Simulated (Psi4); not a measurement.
Interaction energy of CHF3 ··· BCl3 (SMILES FC(F)F and ClB(Cl)Cl). Monomers: optimised at B3LYP-D3(BJ) (def2-TZVP), held rigid. Orientation: lowest of the rigid-body minima from ten starts at GFN2-xTB. R is the distance of the centres of mass, along which the second monomer moves.

Methods: PBE/def2-TZVP, counterpoise-corrected (Psi4); PBE-D3(BJ)/def2-TZVP, counterpoise-corrected (Psi4); PBE0/def2-TZVP, counterpoise-corrected (Psi4); SAPT0/jun-cc-pVDZ, frozen core (Psi4).

Interaction energies in kJ/mol; the last columns give the difference from SAPT0:

| R / Å | PBE/def2-TZVP | PBE-D3(BJ)/def2-TZVP | PBE0/def2-TZVP | SAPT0/jun-cc-pVDZ | PBE/def2-TZVP − SAPT0/jun-cc-pVDZ | PBE-D3(BJ)/def2-TZVP − SAPT0/jun-cc-pVDZ | PBE0/def2-TZVP − SAPT0/jun-cc-pVDZ |
|---|---|---|---|---|---|---|---|
| 3.29 | 32.12 | 22.67 | 29.56 | 24.43 | 7.69 | -1.76 | 5.14 |
| 3.48 | 15.42 | 7.01 | 13.72 | 8.65 | 6.77 | -1.64 | 5.07 |
| 3.65 | 7.19 | -0.29 | 6.10 | 1.44 | 5.75 | -1.72 | 4.66 |
| 3.88 | 1.61 | -4.63 | 1.11 | -2.81 | 4.42 | -1.82 | 3.93 |
| 4.08 | -0.48 | -5.71 | -0.64 | -3.93 | 3.45 | -1.78 | 3.29 |
| 4.28 | -1.29 | -5.62 | -1.26 | -3.99 | 2.69 | -1.64 | 2.72 |
| 4.60 | -1.45 | -4.58 | -1.29 | -3.29 | 1.84 | -1.28 | 2.00 |
| 4.89 | -1.19 | -3.48 | -1.01 | -2.53 | 1.35 | -0.94 | 1.52 |
| 5.38 | -0.66 | -2.01 | -0.55 | -1.54 | 0.88 | -0.47 | 0.99 |
| 6.09 | -0.21 | -0.86 | -0.19 | -0.75 | 0.54 | -0.10 | 0.57 |
| 7.11 | -0.04 | -0.29 | -0.05 | -0.30 | 0.26 | 0.02 | 0.26 |
| 8.41 | -0.01 | -0.10 | -0.02 | -0.12 | 0.11 | 0.02 | 0.10 |

PBE/def2-TZVP is furthest from SAPT0/jun-cc-pVDZ at 3.29 (7.69 kJ/mol, above); its mean absolute difference over the points is 2.98 kJ/mol.

PBE-D3(BJ)/def2-TZVP is furthest from SAPT0/jun-cc-pVDZ at 3.88 (-1.82 kJ/mol, below); its mean absolute difference over the points is 1.10 kJ/mol.

PBE0/def2-TZVP is furthest from SAPT0/jun-cc-pVDZ at 3.29 (5.14 kJ/mol, above); its mean absolute difference over the points is 2.52 kJ/mol.
